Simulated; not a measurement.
Si58H60 piece of the [110] wire (charge 0, multiplicity 1)

The numbers are results of PBE-D3(BJ)/def2-SVP, not measurements.

The HOMO is -5.74 eV and the dipole moment comes out as 0.00 D. The LUMO is -2.66 eV and the HOMO–LUMO gap comes out as 3.07 eV. The total energy is -16814.2331 Ha.

```xyz
118

Si     0.6728    -2.0214    -0.6954
Si    -0.6909    -3.3949     0.6465
Si    -0.6748    -0.6754    -2.0791
Si     2.0400    -3.3683    -2.0579
Si     2.0205    -0.6724     0.6957
Si    -2.0466    -4.7696    -0.6978
Si    -2.0435    -2.0451    -3.4197
Si    -2.0425    -2.0428     2.0155
Si    -2.0221     0.6717    -0.6961
Si     0.6936    -4.7678    -3.3941
Si     0.6831    -4.7747     1.9695
Si     0.6975     0.6975    -3.4094
Si     0.6726     0.6743     2.0786
Si     3.4398    -2.0119    -3.3816
Si     3.3681    -2.0381     2.0590
Si     3.3936     0.6916    -0.6463
Si    -3.3985    -3.4009    -2.0499
Si    -3.3952    -0.6926     0.6458
Si    -0.6404    -6.1304    -2.0087
Si    -0.8211    -3.5625    -4.7417
Si    -0.7000    -0.6989     3.4083
Si    -0.6742     2.0209     0.6945
Si     2.0122    -3.4382     3.3829
Si     2.1864    -0.5504    -4.7402
Si     2.0408     2.0412    -2.0166
Si     4.7750    -0.6813    -1.9686
Si    -4.7686    -2.0497    -0.6983
Si     0.5483    -2.1863     4.7403
Si     0.6902     3.3939    -0.6473
Si    -3.3977    -6.1216     0.6762
Si    -3.4043    -3.4046     3.3722
Si    -3.5608    -0.8235    -4.7427
Si    -3.3698     2.0374    -2.0593
Si    -0.5505     2.1857    -4.7408
Si     2.0410     2.0436     3.4200
Si     4.7666    -0.6906     3.3952
Si     4.7671     2.0484     0.6981
Si    -4.7716    -4.7741     2.0335
Si    -4.7682     0.6898    -3.3956
Si    -4.7764     0.6806     1.9678
Si    -2.1889     0.5494     4.7388
Si    -2.0137     3.4378    -3.3827
Si    -2.0412     3.3684     2.0565
Si     3.5589     0.8223     4.7427
Si     3.4050     3.4008    -3.3731
Si     3.3970     3.3989     2.0503
Si     6.1288     0.6446     2.0106
Si    -6.1200    -3.4018     0.6755
Si    -6.1301    -0.6456    -2.0107
Si    -3.4411     2.0120     3.3802
Si    -0.6834     4.7741    -1.9701
Si     2.0464     4.7678     0.6972
Si     0.8181     3.5616     4.7413
Si     6.1187     3.4012    -0.6747
Si    -0.6946     4.7679     3.3925
Si     4.7708     4.7722    -2.0345
Si     0.6413     6.1296     2.0080
Si     3.3958     6.1199    -0.6786
H      2.9044    -4.2366    -1.1715
H      1.5831    -5.6236    -4.2685
H      1.5515    -5.6183     1.0694
H     -0.1850    -5.6987     2.7886
H      4.3113    -2.8936    -4.2485
H      4.2366    -2.9026     1.1730
H     -4.2586    -4.2619    -2.9485
H     -1.4811    -7.0526    -2.8582
H      0.2161    -6.9751    -1.0980
H     -1.8169    -4.5461    -5.3113
H     -0.1352    -2.8809    -5.8964
H      2.8941    -4.3089     4.2504
H      1.4494    -1.2980    -5.8202
H      3.1294     0.4179    -5.4119
H      5.6196    -1.5481    -1.0680
H      5.6980     0.1880    -2.7876
H      1.2936    -1.4485     5.8214
H     -0.4203    -3.1302     5.4104
H     -4.2462    -7.0138    -0.1968
H     -2.5235    -6.9998     1.5373
H     -4.2630    -2.5343     4.2556
H     -2.5338    -4.2606     4.2579
H     -4.5432    -1.8198    -5.3133
H     -2.8783    -0.1371    -5.8966
H     -4.2388     2.9014    -1.1733
H     -1.2964     1.4482    -5.8216
H      0.4178     3.1296    -5.4112
H      5.6224    -1.5796     4.2701
H     -5.6421    -5.6447     2.9122
H     -5.6248     1.5784    -4.2701
H     -5.6216     1.5471     1.0675
H     -5.6989    -0.1882     2.7880
H     -1.4520     1.2961     5.8196
H     -3.1329    -0.4187     5.4093
H     -2.8953     4.3092    -4.2497
H     -2.9057     4.2363     1.1698
H      4.5407     1.8192     5.3136
H      2.8771     0.1349     5.8966
H      4.2648     2.5282    -4.2531
H      2.5367     4.2555    -4.2622
H      4.2571     4.2599     2.9490
H      7.0478     1.4877     2.8613
H      6.9766    -0.2104     1.1015
H     -7.0111    -4.2510    -0.1980
H     -6.9993    -2.5281     1.5359
H     -7.0501    -1.4879    -2.8611
H     -6.9770     0.2098    -1.1012
H     -4.3127     2.8936     4.2469
H     -1.5500     5.6186    -1.0692
H      0.1846     5.6973    -2.7905
H      1.8142     4.5442     5.3120
H      0.1304     2.8802     5.8951
H      7.0086     4.2512     0.1992
H      6.9992     2.5276    -1.5341
H     -1.5840     5.6244     4.2665
H      5.6409     5.6421    -2.9143
H      1.4831     7.0497     2.8588
H     -0.2137     6.9766     1.0979
H      4.2430     7.0150     0.1927
H      2.5191     6.9951    -1.5402
```
Charge 0, spin multiplicity 1.
